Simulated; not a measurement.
The numbers below are computed, except where a source is named.
Neutral einsteinium, 99 electrons, occupied as [Rn] 5f11 7s2 (the NIST ground configuration). Code: a radial shooting solver on a logarithmic mesh with Libxc functionals. Model: scalar-relativistic Kohn-Sham, AM05, spin-polarised, spherical densities, finite nucleus; open shells are filled with parallel spins first (spin-orbit coupling, left out, can overturn this in heavy ions); Fermi nuclear charge, rms radius 5.85 fm (estimated from 0.836 A^(1/3) + 0.57 fm).

Normalised radial functions P(r) = r R(r), r in bohr:

```
   r/bohr * 6p down, o 6d up, + 6d down (the largest magnitude, 0.869, reaches the edge; | marks zero, & curves that meet)
0.0006014                             &
0.0009797                             &
 0.001609                             &
 0.002642                             &
 0.004339                             &*
 0.007124                             & *
   0.0117                             &  *
  0.01921                             &    *
   0.0313                             |&   *
  0.05139                             |*&
   0.0844                      *      |  &
   0.1386                          *  &
   0.2276                         &   |         *
   0.3737                         *   &
   0.6137                 *           |     &
   0.9998                           & |                 *
    1.642                o+           |                          *
    2.696             o+              |          *
    4.427                 &           |*
     7.27                      +o     *
    11.94                           & *
```

6p down: eigenvalue -24.046 eV, 4 radial nodes at r = 0.0539, 0.153, 0.348, 0.774 bohr, <r> = 1.64 bohr, 90 % of the charge inside 2.40 bohr. 6d up (empty): eigenvalue -0.704 eV, 3 radial nodes at r = 0.140, 0.368, 0.927 bohr, <r> = 3.93 bohr, 90 % of the charge inside 6.80 bohr. 6d down (empty): eigenvalue -0.511 eV, 3 radial nodes at r = 0.140, 0.368, 0.928 bohr, <r> = 4.30 bohr, 90 % of the charge inside 7.52 bohr.

Timing: the run behind this took 0.41 s (wall time) on one thread (processor not recorded).
